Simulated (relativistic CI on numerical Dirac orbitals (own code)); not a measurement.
**Inner-shell lines of Eu57+**

Calculated at this level of theory: Dirac-Coulomb-Breit CI, separate exchange-only KLI orbitals for each configuration, model QED (radiative potential, 1s self-energy scaled to tabulated hydrogen-like ionisation energies), unscaled Slater integrals (own radial code, finite nucleus).

Configuration list: 1s2 2s2 2p2, 1s 2s2 2p3, 1s 2s2 2p2 3p, 1s 2s 2p3 3p, 1s2 2s 2p3, 1s 2s 2p4. Levels of other configurations are missing.

The table holds the strongest lines. The upper levels have an inner-shell vacancy. Auger decay, open to those above the ionisation limit, is not computed, and radiative decays to configurations outside the model are missing too. Absolute energies can be off by a few tenths of a per cent, so close lines can change order. LS names give the leading component, which can be well under half, for lower levels too. Brackets number the levels in order of energy.

| λ (Å) | Upper | Lower | A (s⁻¹) | gA (s⁻¹) |
| --- | --- | --- | --- | --- |
| 0.299842 | 1s 2s 2p4 5P_3 [24] | 1s2 2s 2p3 3D°_3 [9] | 3.43e+15 | 2.40e+16 |
| 0.299546 | 1s 2s 2p4 5P_3 [24] | 1s2 2s 2p3 5S°_2 [8] | 4.76e+15 | 3.33e+16 |
| 0.299505 | 1s 2s 2p4 3D_3 [33] | 1s2 2s 2p3 3P°_2 [14] | 5.82e+15 | 4.07e+16 |
| 0.299387 | 1s 2s2 2p3 3D°_3 [19] | 1s2 2s2 2p2 3P_2 [6] | 6.04e+15 | 4.23e+16 |
| 0.299239 | 1s 2s2 2p3 1P°_1 [17] | 1s2 2s2 2p2 1D_2 [3] | 7.71e+15 | 2.31e+16 |
| 0.294912 | 1s 2s 2p4 5P_3 [24] | 1s2 2s 2p3 3P°_2 [4] | 3.41e+15 | 2.38e+16 |
| 0.294455 | 1s 2s 2p4 3D_1 [27] | 1s2 2s 2p3 3D°_1 [5] | 1.54e+16 | 4.62e+16 |
| 0.294395 | 1s 2s 2p4 3D_3 [33] | 1s2 2s 2p3 3D°_3 [9] | 8.34e+15 | 5.84e+16 |
| 0.294362 | 1s 2s 2p4 3P_2 [25] | 1s2 2s 2p3 3P°_2 [4] | 1.38e+16 | 6.88e+16 |
| 0.294341 | 1s 2s2 2p3 1P°_1 [17] | 1s2 2s2 2p2 3P_0 [1] | 1.15e+16 | 3.45e+16 |
| 0.294301 | 1s 2s 2p4 5P_2 [32] | 1s2 2s 2p3 5S°_2 [8] | 8.11e+15 | 4.05e+16 |
| 0.294259 | 1s 2s 2p4 1P_1 [37] | 1s2 2s 2p3 1D°_2 [12] | 1.45e+16 | 4.35e+16 |
| 0.294144 | 1s 2s2 2p3 3S°_1 [20] | 1s2 2s2 2p2 3P_1 [2] | 1.44e+16 | 4.32e+16 |
| 0.294057 | 1s 2s2 2p3 1D°_2 [21] | 1s2 2s2 2p2 1D_2 [3] | 1.43e+16 | 7.15e+16 |
| 0.294009 | 1s 2s2 2p3 3P°_2 [30] | 1s2 2s2 2p2 3P_2 [6] | 9.20e+15 | 4.60e+16 |
| 0.293955 | 1s 2s 2p4 3D_2 [35] | 1s2 2s 2p3 3D°_3 [9] | 1.11e+16 | 5.54e+16 |
| 0.293916 | 1s 2s 2p4 3S_1 [40] | 1s2 2s 2p3 3P°_2 [14] | 1.47e+16 | 4.40e+16 |
| 0.293913 | 1s 2s 2p4 1D_2 [39] | 1s2 2s 2p3 1D°_2 [12] | 6.96e+15 | 3.48e+16 |
| 0.293876 | 1s 2s 2p4 3P_1 [34] | 1s2 2s 2p3 5S°_2 [8] | 1.27e+16 | 3.81e+16 |
| 0.29374 | 1s 2s2 2p3 1P°_1 [31] | 1s2 2s2 2p2 3P_2 [6] | 1.45e+16 | 4.35e+16 |

The run behind this took 0.32 s of wall time on one thread (processor not recorded).
